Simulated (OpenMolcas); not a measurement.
Exact exchange and the dipole moment of CH2ClNSi

CH2ClNSi has 6 atoms, charge 0, and is taken as a singlet. As SMILES, `N#C[SiH2]Cl`. The shape is that of a PBE0-D4/def2-TZVP optimisation.

The dipole moment y, in D, basis def2-SVPD; a is the functional's share of exact exchange. Programs: OpenMolcas 26.06.

| functional | program | a | y (D) |
| --- | --- | --- | --- |
| BLYP | OpenMolcas | 0 | 3.03 |
| PBE | OpenMolcas | 0 | 3.00 |
| B3LYP | OpenMolcas | 0.2 | 3.10 |
| PBE0 | OpenMolcas | 0.25 | ? |
| BHLYP | OpenMolcas | 0.5 | 3.19 |

Task: Fit y = c + s·a to the known rows and predict PBE0.

Result: 
1. Means of the 4 rows: a = 0.1750, y = 3.080.
2. Σ(Δa)² = 0.1675, Σ(Δa·Δy) = 0.059, so the slope is 0.059/0.1675 = 0.35224.
3. Intercept: 3.080 − (0.35224) × 0.1750 = 3.018. The largest residual of the fit is 0.018.
4. PBE0: 3.018 + (0.35224) × 0.25 = 3.11 D.

The run gave 3.08 D, so the prediction is off by +0.03 D, about the largest residual. More exact exchange makes the molecule more polar here.

Time and hardware: 5 timed runs behind this (inputs of 6 atoms) needed 50 to 63 s of wall time each (median 57 s), on one thread of Intel Xeon Platinum 8259CL (Skylake/Cascade Lake). Launch command of the longest: `pymolcas job.inp > job.log`. The hosts were shared with other jobs.
